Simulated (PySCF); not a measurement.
Precursor series Hf CH3-Br. All species are isolated molecules in the gas phase. One relaxed conformer stands for each flexible species; it need not be the lowest.

All values below come from B3LYP-D3(BJ)/def2-TZVP // r2SCAN-D4/def2-SVP run with PySCF. B3LYP has the VWN-RPA correlation part, as in Gaussian. 

```csv
species,LUMO (eV),HOMO (eV),mean distance from the central atom to its bonded neighbours (Å),charge on the central atom (Mulliken) (e)
0 of 4 CH3 replaced by Br ([Hf(CH3)4]),-0.65,-7.16,2.218,(withheld)
2 of 4 CH3 replaced by Br,-1.81,-7.93,2.348,1.22
3 of 4 CH3 replaced by Br ([Hf(CH3)(Br)3]),-2.22,(withheld),2.413,1.14
4 of 4 CH3 replaced by Br,-2.61,-8.63,(withheld),(withheld)
```

Problem. Complete the blanks.

Solution. 
- 0 of 4 CH3 replaced by Br ([Hf(CH3)4]), charge on the central atom (Mulliken) (e): 1.42
- 3 of 4 CH3 replaced by Br ([Hf(CH3)(Br)3]), HOMO (eV): -8.36
- 4 of 4 CH3 replaced by Br, mean distance from the central atom to its bonded neighbours (Å): 2.479
- 4 of 4 CH3 replaced by Br, charge on the central atom (Mulliken) (e): 1.15
